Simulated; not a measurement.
All-electron atom: Es LXVII in [Ar] 3d10 4s2 4p3 (the NIST ground configuration).

Calculated with a radial shooting solver on a logarithmic mesh with Libxc functionals: scalar-relativistic Kohn-Sham, LDA (Slater exchange, VWN5 correlation), spin-polarised, spherical densities, finite nucleus; open shells are filled with parallel spins first (spin-orbit coupling, left out, can overturn this in heavy ions); Fermi nuclear charge, rms radius 5.85 fm (estimated from 0.836 A^(1/3) + 0.57 fm).

Energy parts (eV):
part                       energy
total                  -814029.22
kinetic                1009713.07
electron-nucleus      -1940521.44
Hartree                 126397.92
exchange-correlation     -9618.76

Orbitals (lengths in bohr, moments of r in powers of bohr; <r^-3> diverges for s and p1/2; r(90%) holds 90 % of the orbital's charge):
| orbital | occ. | eigenvalue (eV) | <r^-3> | <r^4> | r(90%) |
|---|---|---|---|---|---|
| 1s up | 1 | -143127.7 | - | 1.314e-07 | 0.0228 |
| 1s down | 1 | -143122.2 | - | 1.314e-07 | 0.0228 |
| 2s up | 1 | -30919.60 | - | 0.00001718 | 0.0801 |
| 2s down | 1 | -30916.19 | - | 0.00001718 | 0.0801 |
| 2p up | 3 | -25791.89 | 65540 | 0.00001687 | 0.0797 |
| 2p down | 3 | -25787.43 | 65520 | 0.00001688 | 0.0797 |
| 3s up | 1 | -10897.28 | - | 0.0005661 | 0.191 |
| 3s down | 1 | -10892.45 | - | 0.0005652 | 0.191 |
| 3p up | 3 | -9478.701 | 17080 | 0.0006947 | 0.202 |
| 3p down | 3 | -9473.283 | 17090 | 0.0006928 | 0.202 |
| 3d up | 5 | -8430.534 | 1778 | 0.0005205 | 0.189 |
| 3d down | 5 | -8425.635 | 1780 | 0.0005188 | 0.189 |
| 4s up | 1 | -5333.429 | - | 0.007766 | 0.365 |
| 4s down | 1 | -5313.589 | - | 0.007760 | 0.365 |
| 4p up | 3 | -4802.866 | 6154 | 0.009790 | 0.387 |
| 4p down | 0 | -4782.661 | 6161 | 0.009801 | 0.387 |

The highest occupied level is 4p up at -4802.9 eV. The density falls to 0.001 e/bohr^3 at r = 0.70 bohr. The spin density at the nucleus is -392.7 e/bohr^3 (1s -249.0, 2s 66.5, 3s -22.2, 4s -188.0). The electron density at the nucleus is 1.251e+07 e/bohr^3 (large components only). For comparison, the ionisation energy in NIST's Atomic Spectra Database is 4700 eV (theoretical). In exact Kohn-Sham theory the highest level is minus the ionisation energy, but local and semilocal functionals leave it too shallow, through self-interaction and a potential that decays too fast; potentials with the right tail come closer. Summed over all electrons, <r^2> = 0.7658 bohr^2, which gives a Langevin (diamagnetic) susceptibility term of -0.607 x 10^-6 cm^3/mol. Spin moment in Bohr magnetons: 3.

Time and hardware: the calculation behind this took 0.17 s (wall time) on one thread (processor not recorded).
